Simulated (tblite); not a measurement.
Torsional barriers computed with GFN2-xTB (tblite), climbing-image nudged elastic band, gas phase; electronic energies of the top image counted from the start geometry. The bands met a force threshold of 0.05 eV/Å; their tops weren't refined or checked by frequencies and can lie a kcal/mol or more above the method's true saddle points. Atom numbers follow the mapped SMILES.

**Question.** Rank the forward barriers of these bands, lowest first.
A. `[CH3:1][CH2:2][CH2:3][SiH2:4][PH:5][SiH3:6]`: C2–C3–Si4–P5 from 175° to -52°
B. `[CH3:1][B:2]([CH3:3])[NH:4][SiH2:5][SiH3:6]`: Si6–Si5–N4–B2 from 56° to 176°
C. `[CH2:1]=[C:2]([F:3])[CH2:4][O:5][CH3:6]`: F3–C2–C4–O5 from 159° to -82°
D. `[GeH3:1][O:2][c:3]1[cH:4][cH:5][n:6][cH:7][cH:8]1`: C4–C3–O2–Ge1 from 180° to 0°
E. `[O:1]=[C:2]1[CH2:3][CH:4]=[C:5]1[O:6][CH:7]([F:8])[F:9]`: F8–C7–O6–C5 from 153° to -60°

**Answer.** A (1.2 kcal/mol), B (1.7 kcal/mol), D (2.5 kcal/mol), C (2.9 kcal/mol), E (3.6 kcal/mol).

```tsv
SMILES	ends of the turned bond	barrier (kcal/mol)	end above start (kcal/mol)	dihedral at top (°)	bond at start (Å)	bond at top (Å)	Eyring rate at 298 K (s⁻¹)
CCC[SiH2]P[SiH3]	sp3 carbon bound to silicon / SiH2 silicon	1.2	0.1	-118	1.901	1.910	8 × 10^11
CB(C)N[SiH2][SiH3]	SiH2 silicon / silicon-bound nitrogen	1.7	1.0	129	1.749	1.748	3 × 10^11
[GeH3][O]c1ccncc1	aromatic carbon bearing oxygen / oxygen bonded to C and Ge	2.5	0.0	-86	1.346	1.357	1 × 10^11
C=C(F)COC	vinylic C–F carbon / sp3 carbon bound to oxygen	2.9	1.4	-126	1.506	1.510	4 × 10^10
O=C1CC=C1OC(F)F	CHF2 carbon / ether oxygen	3.6	-0.9	-128	1.363	1.361	2 × 10^10
```

Rates take the electronic barrier for the free energy of activation. GFN2-xTB barriers can miss by several kcal/mol, and conformer orders can be wrong, so the ranking may change at better levels.

Time and hardware: 5 timed runs behind this (inputs of 13 to 19 atoms) took 2.4 to 14 s of wall time each (median 12 s), on one thread of Arm Neoverse V1 (where recorded). Some hosts were shared with other jobs, which can slow a run.
